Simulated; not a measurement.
Bonds to the group Y in adamantane-like cage (HSn)3(YSn)O6. All species are isolated molecules in the gas phase. Each species was relaxed from one start; no search for lower structures was made at this level. In the def2 sets, heavy atoms carry core potentials. Strings in code marks are SMILES.

Calculation: PBE-D3(BJ)/def2-SVP // B3LYP-D3(BJ)/def2-SVP.

```tsv
species	HOMO (eV)	HOMO–LUMO gap (eV)
group removed as a radical (adamantane-like cage (HSn)3(Sn)O6, radical)	–	–
Y = tert-butyl (adamantane-like cage (HSn)3(tert-butylSn)O6)	-6.23	3.71
Y = vinyl (adamantane-like cage (HSn)3(vinylSn)O6)	-6.35	?
Y = benzyl	-5.98	3.35
```

**Question.** Fill in the missing entries.

**Answer.** 
- Y = vinyl (adamantane-like cage (HSn)3(vinylSn)O6), HOMO–LUMO gap (eV): 3.75
